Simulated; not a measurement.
Results at the PBE0-D4/def2-TZVP geometry: HOMO energy (PBE/def2-TZVPP) -5.38 eV; HOMO–LUMO gap (PBE0/def2-TZVPP) 3.92 eV; size of the dipole moment (PBE/def2-TZVPP) 2.06 D.

Each molecule was computed in one conformer, which needn't be the lowest.

(1) Which molecule gave them?
A. `C=C1[SiH2][SiH2]S1`
B. `N[SiH2]P`
C. `Cl[SiH]1CO[SiH2]O1`
D. `FC[SiH]1[AlH][SiH2]1`

Answers

(1) D. The others give `Cl[SiH]1CO[SiH2]O1`: -6.84, 8.41, 1.23; `N[SiH2]P`: -5.88, 7.26, 1.74; `C=C1[SiH2][SiH2]S1`: -5.59, 5.74, 1.09.

Wall-clock times of runs on species here: PBE0-D4/def2-TZVP vibrational analysis (2 runs), 77 s to 7.6 min each. They ran on 2 to 4 threads of Arm Neoverse V2 (where recorded). Some shared hosts; development build.
